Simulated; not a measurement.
Species: Hs XV. Configuration: [Rn] 5f8.

Method: scalar-relativistic Kohn-Sham, PBE, spin-polarised, spherical densities, finite nucleus; open shells are filled with parallel spins first (spin-orbit coupling, left out, can overturn this in heavy ions); Fermi nuclear charge, rms radius 5.97 fm (estimated from 0.836 A^(1/3) + 0.57 fm); computed with a radial shooting solver on a logarithmic mesh with Libxc functionals.

Energy parts (eV):
part                       energy
total                 -1155453.12
kinetic                1484570.75
electron-nucleus      -3012648.78
Hartree                 389618.97
exchange-correlation    -16994.07

Orbitals (lengths in bohr, moments of r in powers of bohr):
orbital  occ.  eigenvalue (eV)      <r^2>
1s down     1        -174410.0  0.0001598
1s up       1        -174410.0  0.0001598
2s up       1        -35105.30   0.002335
2s down     1        -35105.23   0.002335
2p up       3        -27116.38   0.002341
2p down     3        -27116.30   0.002341
3s up       1        -9521.432    0.01511
3s down     1        -9519.784    0.01511
3p up       3        -7377.269    0.01764
3p down     3        -7375.442    0.01763
3d up       5        -5970.725    0.01498
3d down     5        -5969.250    0.01497
4s up       1        -2863.124    0.06762
4s down     1        -2862.084    0.06763
4p up       3        -2167.186    0.08382
4p down     3        -2166.343    0.08379
4d up       5        -1631.207    0.09031
4d down     5        -1630.235    0.09024
4f up       7        -1119.535    0.08242
4f down     7        -1117.963    0.08235
5s up       1        -919.7352     0.2625
5s down     1        -915.1972     0.2616
5p up       3        -688.0838     0.3428
5p down     3        -682.5497     0.3420
5d up       5        -492.5416     0.4322
5d down     5        -486.6735     0.4324
6s up       1        -351.5991     0.9768
6s down     1        -347.6988     0.9875
5f up       7        -308.2399     0.5869
5f down     1        -302.5904     0.5928
6p up       3        -277.6372      1.325
6p down     3        -274.9823      1.342
6d up       0        -211.4235      1.829
6d down     0        -209.7192      1.854
7s up       0        -181.9248      3.054
7s down     0        -180.8569      3.083

The highest occupied level is 6p down at -274.98 eV. For comparison, the ionisation energy in NIST's Atomic Spectra Database is 314 eV (theoretical). In exact Kohn-Sham theory the highest level is minus the ionisation energy, but local and semilocal functionals leave it too shallow, through self-interaction and a potential that decays too fast; potentials with the right tail come closer. The electron density at the nucleus is 2.821e+07 e/bohr^3 (large components only). Summed over all electrons, <r^2> = 24.57 bohr^2, which gives a Langevin (diamagnetic) susceptibility term of -19.5 x 10^-6 cm^3/mol. Spin moment in Bohr magnetons: 6.

Run time: the run behind this took 0.32 s (wall time) on one thread (processor not recorded).
